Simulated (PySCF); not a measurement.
Spinor energies of Cf⁵⁸⁺ (californium, charge +58)

Start: [Kr] 4d4; 4d3/2 filled at m_j = -3/2, -1/2, +1/2, +3/2. Calculated with PySCF 2.14 in an uncontracted even-tempered set (16 s from 9.9 bohr⁻², ratio 2.8; 14 p from 13 bohr⁻², ratio 2.8; 9 d from 13 bohr⁻², ratio 2.8; 3 f from 49 bohr⁻², ratio 3): generalised Hartree-Fock with the X2C-1e Hamiltonian and a Gaussian nucleus; one run each with spin-orbit coupling (SO) switched off, then screened by Boettger's factors.

| spinor shell | electrons | ε, spin-free (eV) | ε, screened SO (eV) | weight of nominal j (screened SO) | rms radius, screened SO (bohr) |
| --- | --- | --- | --- | --- | --- |
| 1s1/2 | 2 | -139137.3 | -139008.8 | 1.000 | 0.0138 |
| 2s1/2 | 2 | -29497.1 | -29451.3 | 1.000 | 0.0561 |
| 2p1/2 | 2 | -24625.5 | -28560.3 | 1.000 | 0.0467 |
| 2p3/2 | 4 | -24625.5 | -23286.0 | 1.000 | 0.0570 |
| 3s1/2 | 2 | -10012.0 | -9993.6 | 1.000 | 0.142 |
| 3p1/2 | 2 | -8648.0 | -9595.7 | 1.000 | 0.134 |
| 3p3/2 | 4 | -8648.0 | -8307.9 | 1.000 | 0.154 |
| 3d3/2 | 4 | -7570.6 | -7718.7 | 1.000 | 0.132 |
| 3d5/2 | 6 | -7570.6 | -7455.1 | 1.000 | 0.137 |
| 4s1/2 | 2 | -4604.9 | -4597.5 | 1.000 | 0.297 |
| 4p1/2 | 2 | -4111.5 | -4437.8 | 1.000 | 0.291 |
| 4d3/2 | 4 | -3709.6 | -3749.5 | 1.000 | 0.304 |

Problem. Where does 4p3/2 lie, and what is the 4p spin-orbit splitting (screened SO)?

Solution. At -3991.0 eV, 446.79 eV above 4p1/2.

| quantity | spin-free | screened SO |
| --- | --- | --- |
| E (hartree) | -30247.32301 | -30387.50282 |
| M_J | 0 | 0 |
| ⟨J²⟩ | 4.000 | 0.000 |
| ⟨L²⟩ | 6.000 | 2.699 |
| ⟨S²⟩ | 6.000 | 2.699 |

Breit and QED terms are absent; they matter most for the inner s and p1/2 levels.

Densities and radii are taken from the X2C orbitals without a picture-change correction, which distorts them close to the nucleus.

Without spin-orbit coupling the j labels of p, d and f shells carry no meaning; the spin-free column gives the mean over the occupied spinors of each nl shell, and its ⟨J²⟩ belongs to a mixture of degenerate components.

Time and hardware: of two timed runs behind this, the shorter needed 11 s of wall time and the longer 23 s, on one thread of Arm Neoverse N1. The hosts were shared with other jobs, which can slow a run. Work shared with other runs, such as the integrals, isn't counted.
